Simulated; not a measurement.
The multiplicity was assumed; other spin states weren't computed. The geometry has S6 symmetry (within 0.05 Å) and had no frequency check at the DFT level, so a distortion to lower symmetry isn't ruled out.

Cartesian coordinates (Å):
```xyz
66

Ti     1.9711     0.3650     1.2014
O      0.6167     1.6129     0.9342
Ti    -1.2997     1.5237     1.2019
O     -1.7032    -0.2731     0.9364
Ti    -0.6676    -1.8883     1.2034
O      1.0895    -1.3393     0.9367
Ti     0.6689     1.8876    -1.2030
O      1.7043     0.2721    -0.9364
Ti    -1.9700    -0.3659    -1.2011
O     -1.0888     1.3389    -0.9362
Ti     1.3009    -1.5243    -1.2028
O     -0.6154    -1.6133    -0.9346
O      3.3329     1.8802     0.9312
O      2.4823     2.9072    -0.8971
C      3.3382     2.7567     0.0153
H      4.2001     3.4720     0.0232
O      0.0377     3.8251    -0.9351
O     -1.2770     3.6035     0.8934
C     -0.7191     4.2685    -0.0199
H     -0.9076     5.3726    -0.0286
O     -3.2934     1.9449     0.9347
O     -3.7595     0.6942    -0.8928
C     -4.0562     1.5106     0.0200
H     -5.1069     1.8986     0.0297
O     -3.3314    -1.8813    -0.9315
O     -2.4813    -2.9080     0.8971
C     -3.3367    -2.7579    -0.0157
H     -4.1986    -3.4733    -0.0239
O     -0.0366    -3.8255     0.9350
O      1.2775    -3.6041    -0.8940
C      0.7197    -4.2692     0.0193
H      0.9078    -5.3733     0.0281
O      3.2941    -1.9459    -0.9345
O      3.7601    -0.6955     0.8931
C      4.0569    -1.5120    -0.0195
H      5.1074    -1.9004    -0.0289
O      2.0469     0.1690     2.9655
C      2.1223    -0.7632     4.0034
H      1.4813    -1.6435     3.7746
H      3.1732    -1.1026     4.1423
H      1.7707    -0.3039     4.9551
O      0.8783     1.8537    -2.9671
C      1.7290     1.4543    -4.0011
H      2.1681     0.4580    -3.7722
H      1.1610     1.3833    -4.9562
H      2.5505     2.1936    -4.1329
O     -1.1654     1.6890     2.9657
C     -0.3937     2.2255     4.0000
H      0.6883     2.1155     3.7662
H     -0.6299     3.3042     4.1386
H     -0.6096     1.6913     4.9529
O     -2.0465    -0.1686    -2.9650
C     -2.1240     0.7669    -4.0002
H     -1.4821     1.6460    -3.7701
H     -1.7749     0.3099    -4.9538
H     -3.1750     1.1073    -4.1353
O     -0.8783    -1.8545     2.9673
C     -1.7318    -1.4550     3.9989
H     -2.1650    -0.4556     3.7722
H     -2.5578    -2.1904     4.1236
H     -1.1677    -1.3905     4.9568
O      1.1664    -1.6894    -2.9664
C      0.3948    -2.2250    -4.0008
H     -0.6876    -2.1101    -3.7700
H      0.6146    -1.6938    -4.9545
H      0.6264    -3.3052    -4.1361
```
Charge 0, multiplicity 1.

Q: What is the computed LUMO, HOMO and total energy (PBE0-D3(BJ)/def2-SVP // PBE-D3(BJ)/def2-SVP run with an electronic-structure code)?

A: 
| Property | Result |
|---|---|
| LUMO | -2.38 eV |
| HOMO | -8.01 eV |
| total energy | -7369.5825 Ha |
